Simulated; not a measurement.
Reactions of BH6NSn (`N[BH][SnH3]`).

Isolated molecules relaxed with PBE0-D4/def2-TZVP; ΔE leaves out vibrations. CCSD(T)/CBS adds triple-zeta CCSD(T) − MP2 to the extrapolated MP2 energy (def2 sets, frozen cores). This one scheme is used for every species. def2 core potentials past Kr. For Sn outer-core shells are correlated without core-valence functions, which leaves a few kJ/mol of doubt a bond. Each species was taken in one conformer, which may not be the lowest.

Task: Order these by ΔE at CCSD(T)/CBS, lowest first. (Estimate.)
A. `N[BH][SnH3]` + `CC` → `CC[BH][SnH3]` + NH₃
B. `N[BH][SnH3]` + `[OH][AlH][SiH3]` → `[OH][Al]([SiH3])[SnH3]` + `BN`
C. `N[BH][SnH3]` + `F[SiH3]` → `F[SiH2][BH][SnH3]` + NH₃
D. `N[BH][SnH3]` + `N=CO` → `NB/N=C/O` + `[SnH4]`
E. `N[BH][SnH3]` + `N=CC[SiH2][SiH3]` → `N=C[CH2][SnH3]` + `NB[SiH2][SiH3]`
F. `N[BH][SnH3]` + H₂ → `BN` + `[SnH4]`
G. `N[BH][SnH3]` + `OCS` → `SC[O][SnH3]` + `BN`

Result: D (-65.6 kJ/mol), B (-53.0 kJ/mol), G (-41.7 kJ/mol), F (-18.8 kJ/mol), E (+12.8 kJ/mol), A (+146.3 kJ/mol), C (+160.5 kJ/mol).

Largest T1 diagnostic: 0.015, for `NB/N=C/O`.

Wall times of runs on species here (2 to 14 atoms): PBE0-D4/def2-TZVP relaxation (18 runs), 0.15 to 58 s each; PBE0-D4/def2-TZVP vibrational analysis (12 runs), 0.15 s to 2.7 min each. They ran on 2 to 4 threads of various AMD EPYC, Arm Neoverse and Intel Xeon processors (where recorded). Some hosts were shared with other jobs. The program was a development build.
